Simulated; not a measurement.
Charge is removed step by step from the 2s level of Yb+, starting from [Xe] 4f14 6s1. All-electron calculation, scalar-relativistic Kohn-Sham, BLYP, spin-unpolarised, spherical densities, finite nucleus; Fermi nuclear charge, rms radius 5.3108 fm. Program: a radial shooting solver on a logarithmic mesh with Libxc functionals. At the starting occupation the eigenvalue is -10381.8 eV. Estimate the energy to remove one whole electron from this level, the eigenvalue at the end, and how far E(n) bends from a straight line.

Answer. Delta-SCF 10459.1 eV; final eigenvalue -10562.4 eV; the deviation from the straight line is -22.674 eV at 0.5 electron removed, the largest on the grid computed. Slater's transition state (half an electron removed) gives 10471.5 eV. Integrating minus the eigenvalue over the occupation (Janak's theorem) gives 10471.7 eV. In this scalar-relativistic scheme the density is built from large components alone, so the theorem holds only approximately. The mean slope of the eigenvalue, de/dn, is 181 eV per electron.

Run times: 11 timed runs behind this took 0.16 to 0.17 s of wall time each (median 0.17 s), on one thread (processor not recorded).
